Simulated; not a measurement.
Reaction (substitution at a C–C bond): `CC1=C[SiH2]1` + `[NH2][Al]([F])[Br]` → `C[NH][Al]([F])[Br]` + `C1=C[SiH2]1`

Isolated molecules relaxed with PBE0-D4/def2-TZVP; ΔE leaves out vibrations. CBS: MP2 limit from def2 TZ/QZ plus the TZ coupled-cluster correction, frozen cores. Functionals use def2-TZVPP. For Br outer-core shells are correlated without core-valence functions, which leaves a few kJ/mol of doubt a bond. Scalar relativity is left out up to krypton. Each species was taken in one conformer, which may not be the lowest.

```
     level  ΔE (eV)
 r2SCAN-D4     0.68
r2SCANh-D4     0.68
```

(1) What does CCSD(T)/CBS give? (An estimate is asked.)

Largest T1 diagnostic among the species: 0.013.

Answers

(1) The calculation gave: +0.65 eV. The listed levels differ from it by 0.03, 0.03 eV.

Leaving LDA and LC-ωPBE aside and taking each functional with its dispersion term where it has one, the values, not all of them listed here, spread over 0.07 eV, from ωB97X-V to B97M-V. At CCSD(T), def2-SVP lies −0.09 eV from the extrapolated value and def2-TZVPP −0.02 eV.

CCSD(T)/CBS has its own doubt, a few kJ/mol and more with outer-core shells, so smaller differences from it don't rank the levels.

Wall-clock times of runs on species here (6 to 10 atoms): LC-wPBE/def2-TZVPP single point (3 runs), 1.7 to 3.4 s each; PBE0-D4/def2-TZVP vibrational analysis (4 runs), 27 s to 3 min each. They ran on 2 to 4 threads of various AMD EPYC, Arm Neoverse and Intel Xeon processors (where recorded). Some hosts were shared with other jobs. The program was a development build.
